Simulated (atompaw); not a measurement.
**Scattering properties, PAW (atompaw) potential for Pb (Z = 82)**

```
Element                 : lead (Pb)
Generator               : atompaw 4.2.0.5
Type                    : PAW
Functional              : PBEsol
Relativity              : scalar-relativistic
Frozen core             : [Xe] 4f14
Valence charge          : 14
Reference configuration : 5d10 6s2 6p2
Partial waves           : 6s (bound): rc 3.00 bohr; 6s channel at 0.3 Ry: rc 3.00 bohr; 6p (bound): rc 3.00 bohr; 6p channel at 4.25 Ry: rc 3.00 bohr; 5d (bound): rc 3.00 bohr; 5d channel at 0.1 Ry: rc 2.40 bohr
Local potential         : ultrasoft scheme with l = 3 at 0 Ry, radius 2.85 bohr
Core correction         : smooth core density matched at 2.90 bohr
Augmentation charge     : besselshape compensation charge, radius 2.95 bohr; PAW radius 3.00 bohr; waves and projectors: modrrkj vanderbiltortho
```

The phase is arctan(r·u′/u) with u = r·R(r), unwrapped; energies in Ry, scanned from -4 to 5 Ry. A pole is an energy at which the radial function vanishes at the test radius. The pseudo phase is shifted by a multiple of π to meet the all-electron one at the reference energy, and phase errors are pseudo minus all-electron; the curves can meet again beyond the range given. Levels narrower than the energy grid can be missing from the lists of poles.

```csv
channel,radius (bohr),reference energy (Ry),"poles, all-electron","poles, pseudo",unbroken range about the reference energy with phases within 0.05 rad,phase error 1 Ry above the reference energy (rad)
s,3.02,-0.89,-0.28,"-3.64, 0.19",-0.9 to -0.8,+0.105
p,3.02,-0.26,1.05,1.04,the whole range,-0.002
d,3.02,-1.56,"-1.50, 3.21",-0.77,-1.6 to -1.6,+0.287
```

Phases in the s channel:

```csv
E (Ry),all-electron,pseudo
-4.00,1.381,4.603
-3.52,1.363,1.140
-3.04,1.338,1.245
-2.56,1.299,1.205
-2.08,1.229,1.093
-1.60,1.045,0.739
-1.12,-0.150,-0.602
-0.64,-1.402,-1.311
-0.16,-1.604,-1.501
0.32,-1.700,-1.591
0.80,-1.784,-1.653
1.28,-1.898,-1.711
1.76,-2.126,-1.781
2.24,-2.836,-1.892
2.72,-3.977,-2.152
3.20,-4.371,-3.112
3.68,-4.518,-4.169
4.16,-4.594,-4.452
4.64,-4.643,-4.565
```

Timing: the atompaw run behind this took 20 s of wall time on one thread (processor not recorded).
